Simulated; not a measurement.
```yaml
crystal:
  periodic: [false, false, false]
  atoms:
    - {symbol: W, position_ang: [-0.003837, -0.004608, -0.646920]}
    - {symbol: C, position_ang: [1.399069, 0.866702, 1.059052]}
    - {symbol: C, position_ang: [0.218802, 1.633778, 1.063729]}
    - {symbol: C, position_ang: [-1.134416, 1.170519, 1.048727]}
    - {symbol: C, position_ang: [-1.631943, -0.152062, 1.088545]}
    - {symbol: C, position_ang: [-0.879026, -1.356648, 1.050654]}
    - {symbol: C, position_ang: [0.532294, -1.550010, 1.086842]}
    - {symbol: C, position_ang: [1.535368, -0.558854, 1.056136]}
    - {symbol: H, position_ang: [2.332761, 1.429026, 0.963392]}
    - {symbol: H, position_ang: [0.349964, 2.715904, 0.972166]}
    - {symbol: H, position_ang: [-1.892305, 1.953355, 0.942407]}
    - {symbol: H, position_ang: [-2.717245, -0.261490, 1.012603]}
    - {symbol: H, position_ang: [-1.470581, -2.271955, 0.945150]}
    - {symbol: H, position_ang: [0.875240, -2.585582, 1.010504]}
    - {symbol: H, position_ang: [2.560660, -0.928805, 0.955881]}
    - {symbol: C, position_ang: [1.588477, -0.015390, -1.920136]}
    - {symbol: O, position_ang: [2.489408, -0.022444, -2.625657]}
    - {symbol: C, position_ang: [-0.817033, 1.361553, -1.920160]}
    - {symbol: O, position_ang: [-1.278835, 2.134497, -2.626854]}
    - {symbol: C, position_ang: [-0.801913, -1.386819, -1.907498]}
    - {symbol: O, position_ang: [-1.254878, -2.170679, -2.608573]}
basis:
  gaussian: {orbitals: def2-TZVP}
total_charge: 2
magnetization: {spin_polarized: true, initial_magnetization: 1}
hamiltonian: {xc: pbe0, dispersion: d4}
scf: {omitted_lower_state_checks: [starts]}
output: {orbitals: {seedname: orbitals}}
```

```sh
$ dft run in.yaml --threads 4 --pin off --events-out ev --progress --plain --max-ram 6963MiB
```

Problem. Does this run fit into the memory that it is given?

Solution. No. It has 485 basis functions, and the program plans for 8 GiB where 7 GiB are given.

Cost: the PBE0-D4/def2-TZVP single point behind this (21 atoms in its input) lasted 12 s of wall time on 4 threads of Arm Neoverse V2. The host was shared, and the program was a development build.
